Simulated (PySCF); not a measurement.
**Two-component Hartree-Fock for Bk⁸⁵⁺ (berkelium, charge +85)**

Start: [Ne] 3s2. Calculated with PySCF 2.14 in an even-tempered Gaussian basis (17 s from 13 bohr⁻², ratio 2.6; 15 p from 17 bohr⁻², ratio 2.6; 6 d from 17 bohr⁻², ratio 2.8; 4 f from 230 bohr⁻², ratio 2.8): generalised Hartree-Fock with the X2C-1e Hamiltonian and a Gaussian nucleus; spin-orbit coupling (SO) screened by Boettger's factors.

```
spinor shell  electrons  ε, screened SO (eV)  weight of nominal j (screened SO)  rms radius, screened SO (bohr)
       1s1/2          2            -141232.6                              1.000                          0.0140
       2s1/2          2             -33835.3                              1.000                          0.0562
       2p1/2          2             -33051.8                              1.000                          0.0468
       2p3/2          4             -27928.2                              1.000                          0.0566
       3s1/2          2             -13733.4                              1.000                           0.136
```

```
   quantity   screened SO
E (hartree)  -21593.68995
        M_J             0
       ⟨J²⟩         0.000
       ⟨L²⟩         0.126
       ⟨S²⟩         0.126
```

Breit and QED terms are absent; they matter most for the inner s and p1/2 levels.

Densities and radii are taken from the X2C orbitals without a picture-change correction, which distorts them close to the nucleus.
